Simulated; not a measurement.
Species: Am16+. Configuration: [Xe] 4f14 5d10 6s1. Method: non-relativistic Kohn-Sham, TPSS, spin-polarised, spherical densities, point nucleus; open shells are filled with parallel spins first (spin-orbit coupling, left out, can overturn this in heavy ions); meta-GGA in the generalised Kohn-Sham scheme; relativity is left out, which matters for an element this heavy; computed with a radial shooting solver on a logarithmic mesh with Libxc functionals.

Radial electron density D(r) = 4 pi r^2 rho(r):

r (bohr),D(r) (e/bohr),spin D(r)
0.001905,19.69,0.00541
0.002541,31.04,0.00846
0.003362,46.52,0.0125
0.004485,66.97,0.0174
0.005934,89.35,0.0220
0.007914,110.2,0.0241
0.01047,122.2,0.0207
0.01397,121.9,0.0106
0.01848,115.5,0.000521
0.02465,119.7,0.00554
0.03287,146.3,0.0358
0.04349,174.4,0.0605
0.05801,171.9,0.0296
0.07676,153.5,-0.00495
0.1024,165.0,0.0748
0.1355,169.3,0.105
0.1807,126.2,-0.00541
0.239,120.0,0.154
0.3188,125.6,0.137
0.4252,69.69,0.0515
0.5626,40.95,0.455
0.7504,36.15,0.0179
0.9929,16.29,0.528
1.324,3.601,1.27
1.752,0.5845,0.473
2.337,0.03586,0.0348
3.092,0.0004341,0.000433

D(r) has 4 maxima, at r = 0.0120, 0.0490, 0.122, 0.290 bohr, and minima at 0.0202, 0.0805, 0.212 bohr, inside which lie 1.90, 11.39, 30.90 electrons.

Timing: the calculation behind this needed 0.32 s (wall time) on one thread (processor not recorded).
